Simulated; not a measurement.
C3H5FGe can be A, `FC#C[CH2][GeH3]`, or B, `[CH3][GeH2][C]#CF`.

Isolated molecules relaxed with PBE0-D4/def2-TZVP; ΔE leaves out vibrations. CCSD(T)/CBS adds triple-zeta CCSD(T) − MP2 to the extrapolated MP2 energy (def2 sets, frozen cores). DFT in def2-TZVPP. B3LYP here is the variant with VWN-RPA as its local correlation; programs differ in this. For Ge outer-core shells are correlated without core-valence functions, which leaves a few kJ/mol of doubt a bond. Scalar relativity is left out up to krypton.

Task: Which is lower in electronic energy at CCSD(T)/CBS, and by how much? (Best estimate.)

Result: Computed: B, by 55.4 kJ/mol.

Task: Give E(B) − E(A) in kJ/mol with CCSD(T)/def2-TZVPP, PBE-D4, PBE0-D4, CCSD/def2-TZVPP, MP2/def2-TZVPP, HF/def2-TZVPP, B3LYP. (An estimate is asked.)

Result: the program gave: CCSD(T)/def2-TZVPP -59.6, PBE-D4 -44.8, PBE0-D4 -46.8, CCSD/def2-TZVPP -58.8, MP2/def2-TZVPP -61.4, HF/def2-TZVPP -56.9, B3LYP -49.2. None reverses the order clearly.

Largest T1 diagnostic: 0.012.

Wall-clock times of runs on species here (10 atoms): PBE-D4/def2-TZVPP single point (2 runs), 1.2 to 2.6 s each; CCSD(T)/def2-TZVPP single point (2 runs), 46 s to 3.7 min each. They ran on 4 threads of Arm Neoverse V1 or Intel Xeon 6975P-C. The hosts were shared, and the program was a development build.
